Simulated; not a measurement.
Ra61+, configuration [Ar] 3d9 (the NIST ground configuration).

Calculated with a radial shooting solver on a logarithmic mesh with Libxc functionals: scalar-relativistic Kohn-Sham, PBE, spin-polarised, spherical densities, finite nucleus; open shells are filled with parallel spins first (spin-orbit coupling, left out, can overturn this in heavy ions); Fermi nuclear charge, rms radius 5.7211 fm.

Energy parts (eV):
part                       energy
total                  -589342.25
kinetic                 692298.13
electron-nucleus      -1361972.05
Hartree                  88184.57
exchange-correlation     -7852.89

Orbitals (lengths in bohr, moments of r in powers of bohr):
orbital  occ.  eigenvalue (eV)      <r^2>
1s up       1        -108022.2  0.0002962
1s down     1        -108022.1  0.0002962
2s up       1        -22952.85   0.004426
2s down     1        -22947.93   0.004425
2p up       3        -19958.16   0.003864
2p down     3        -19954.02   0.003862
3s up       1        -8316.222    0.02712
3s down     1        -8310.327    0.02713
3p up       3        -7462.813    0.02815
3p down     3        -7457.039    0.02817
3d up       5        -6721.326    0.02287
3d down     4        -6714.130    0.02289
4s up       0        -4195.038     0.1012
4s down     0        -4192.950     0.1013
4p up       0        -3866.382     0.1086
4p down     0        -3864.375     0.1087

The highest occupied level is 3d down at -6714.1 eV. Spin moment in Bohr magnetons: 1. The electron density at the nucleus is 4.813e+06 e/bohr^3 (large components only). The spin density at the nucleus is -45.8 e/bohr^3 (1s -6.2, 2s -109.8, 3s 70.2). Summed over all electrons, <r^2> = 0.4617 bohr^2, which gives a Langevin (diamagnetic) susceptibility term of -0.366 x 10^-6 cm^3/mol. For comparison, the ionisation energy in NIST's Atomic Spectra Database is 6718 eV (theoretical). In exact Kohn-Sham theory the highest level is minus the ionisation energy, but local and semilocal functionals leave it too shallow, through self-interaction and a potential that decays too fast; potentials with the right tail come closer. The density falls to 0.001 e/bohr^3 at r = 0.53 bohr.

Time and hardware: the calculation behind this took 0.15 s (wall time) on one thread (processor not recorded).
